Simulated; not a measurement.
Calculated with an electronic-structure code (gas phase, PBE0-D4/def2-TZVP geometries, no zero-point term in ΔE). CCSD(T)/CBS adds triple-zeta CCSD(T) − MP2 to the extrapolated MP2 energy (def2 sets, frozen cores). DFT in def2-TZVPP. B3LYP here is the variant with VWN-RPA as its local correlation; programs differ in this. Each species was taken in one conformer, which may not be the lowest.

Reaction (isomerisation): `C[Si](C)(N)S` → `CNCS[SiH3]`

Is it downhill or uphill in electronic energy at CCSD(T)/CBS, and by how much? (An estimate is asked.)

The calculation gave: Uphill: ΔE = +262.0 kJ/mol.

What do these levels give: r2SCAN-D4, PBE0-D4, ωB97X-V, PBE, r2SCAN, PBE0, B3LYP, CCSD/def2-TZVPP, HF/def2-QZVPP, SCS-MP2/def2-QZVPP, HF/CBS(def2), CCSD/CBS(def2)? (Best estimate.)

Computed: r2SCAN-D4 259.7, PBE0-D4 252.5, ωB97X-V 252.6, PBE 240.1, r2SCAN 259.0, PBE0 250.0, B3LYP 247.8, CCSD/def2-TZVPP 259.8, HF/def2-QZVPP 253.2, SCS-MP2/def2-QZVPP 259.5, HF/CBS(def2) 253.2, CCSD/CBS(def2) 264.4 kJ/mol.

Largest T1 diagnostic among the species: 0.011.

From PBE to PBE0 (25 % exact exchange), in def2-TZVPP and without D4, ΔE moves by +9.9 kJ/mol. In def2-TZVPP, CCSD(T) changes the Hartree–Fock value by +4.8 kJ/mol (the triples alone add −2.4 kJ/mol) and MP2 changes it by +14.2 kJ/mol. The D4 term adds +4.0 kJ/mol with B3LYP and +2.4 kJ/mol with PBE0; it sums over pairs of atoms, weighted by their polarisabilities, and B3LYP, whose exchange is more repulsive, gets the larger term.

Wall-clock times of runs on species here (14 atoms): PBE0-D4/def2-TZVPP single point (2 runs), 3 to 4.9 s each; wB97X-V/def2-TZVPP single point (2 runs), 7 to 12 s each; MP2/def2-QZVPP single point (2 runs), 26 to 38 s each; CCSD(T)/def2-TZVPP single point (2 runs), 7.1 to 15 min each. They ran on 4 threads of Arm Neoverse V1 or Intel Xeon Platinum 8488C. The hosts were shared, and the program was a development build.
